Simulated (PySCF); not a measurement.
Compound: AuCl3(py), C₅H₅AuCl₃N (singlet state).
Bonds: Au1–Cl2, Au1–Cl3, Au1–Cl4, Au1–N5, N5–C6, N5–C10, C6–C7, C7–C8, C8–C9, C9–C10. Hydrogens: H11 on C6; H12 on C7; H13 on C8; H14 on C9; H15 on C10.

Method: PBE0-D3(BJ)/def2-SVP geometry optimisation, gas phase, def2 core potentials past Kr in PySCF 2.14.0; density fitting, grid level 1; the optimiser is geomeTRIC in internal coordinates, started from a GFN2-xTB structure with every atom displaced at random (about 0.03 Å).

Geometry at step 10:
```
atom  x, y, z in Å
Au1     0.0002    2.5130   -0.0331
Cl2     2.1887    2.4596    0.7019
Cl3    -0.0073    4.7809   -0.0702
Cl4    -2.1891    2.4128   -0.7620
N5      0.0033    0.4463    0.0092
C6     -0.1620   -0.2115   -1.1461
C7     -0.1680   -1.5977   -1.1686
C8     -0.0064   -2.2946    0.0268
C9      0.1601   -1.5873    1.2134
C10     0.1636   -0.2000    1.1701
H11    -0.3091    0.3913   -2.0441
H12    -0.3035   -2.1175   -2.1180
H13    -0.0111   -3.3869    0.0317
H14     0.2916   -2.0941    2.1704
H15     0.3162    0.4097    2.0625
```

Task: Give the atomic forces at this geometry.

Result: 
| atom | Fx (eV/Å) | Fy (eV/Å) | Fz (eV/Å) |
| --- | --- | --- | --- |
| Au1 | 0.009 | 0.002 | 0.092 |
| Cl2 | -0.062 | 0.012 | 0.044 |
| Cl3 | -0.002 | 0.015 | -0.017 |
| Cl4 | 0.045 | 0.039 | -0.053 |
| N5 | -0.007 | 0.249 | -0.082 |
| C6 | -0.053 | -0.118 | 0.243 |
| C7 | 0.002 | -0.072 | -0.053 |
| C8 | -0.009 | -0.054 | -0.038 |
| C9 | -0.002 | 0.029 | 0.031 |
| C10 | 0.078 | -0.079 | -0.154 |
| H11 | -0.009 | -0.004 | 0.034 |
| H12 | 0.010 | -0.019 | 0.002 |
| H13 | 0.002 | -0.007 | 0.000 |
| H14 | -0.007 | -0.020 | -0.006 |
| H15 | 0.005 | 0.028 | -0.043 |

The largest, 0.28 eV/Å, acts on C6; the rms over all components is 0.070 eV/Å. The forces sum to zero within rounding, as they must for an isolated molecule in no field.

Task: Give the force on C6 in Eh/bohr and in nN.

Result: 0.275 eV/Å ÷ 51.422 = 0.00535 Eh/bohr, and 0.275 eV/Å × 1.602 = 0.44 nN.

Task: How far is this geometry from the end of the optimisation?

Result: 0.072 eV above it, and 0.324 Å rms away after alignment. The bonds farthest from their final lengths, with half the difference of the two atoms' forces along the bond (positive lengthens):

```
   bond  now (Å)  final (Å)  force along bond (eV/Å)
 Au1–N5    2.067      2.093                    -0.13
Au1–Cl4    2.310      2.306                     0.00
Au1–Cl2    2.309      2.306                    -0.04
 N5–C10    1.338      1.341                    +0.05
Au1–Cl3    2.268      2.271                    +0.01
```

The angle farthest from its final value is Cl2–Au1–Cl4, 176.2° against 179.4°.

The cost below is that of the whole optimisation. On an Arm Neoverse N1 with one thread, shared host with 64 logical CPUs at a one-minute load of 31, this took 22 min of wall time and 0.97 GiB of memory at its peak.
